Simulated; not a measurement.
CH5O2Si, SMILES `C[SiH]([O])O` radical from Hartree–Fock to CCSD(T)

Z-matrix (Å, degrees):
```
C
Si 1 1.852
H 1 1.091 2 110.5
H 1 1.092 2 109.9 3 -120.6
H 1 1.092 2 110.2 3 120.3
O 2 1.651 1 112.2 3 -56.7
O 2 1.638 1 106.2 3 176.2
H 2 1.498 1 114.5 3 52.5
H 7 0.958 2 118.1 1 176.3
```

Charge 0, multiplicity 2. The structure was optimised at the PBE0-D4/def2-TZVP level. It is one conformer, not always the lowest. Frozen core, unrestricted reference. CBS rows extrapolate triple and quadruple zeta; past MP2 they add the triple-zeta difference.

| basis | HF (Eh) | MP2 corr. |
| --- | --- | --- |
| def2-SVP | -479.24161 | -0.56490 |
| def2-TZVPP | -479.59533 | -0.72335 |
| def2-QZVPP | -479.61393 | -0.78148 |

(1) Estimate the CCSD correlation energy and the (T) correction in each basis where they were run (hartree).

Results:

(1) 
```json
{"basis": "def2-SVP", "CCSD corr.": "-0.61014", "(T)": "-0.01345"}
{"basis": "def2-TZVPP", "CCSD corr.": "-0.76323", "(T)": "-0.02616"}
{"basis": "CBS(def2)", "CCSD corr.": "-0.86443", "(T)": "as TZ"}
```

Wall-clock times of runs on this molecule (9 atoms): PBE0-D4/def2-SVP single point, 2 s; CCSD(T)/def2-SVP single point, 8.5 s; PBE0-D4/def2-TZVP relaxation, 45 s; CCSD(T)/def2-TZVPP single point, 3.1 min. They ran on 4 threads of AMD EPYC 7B13. The hosts were shared, and the program was a development build.
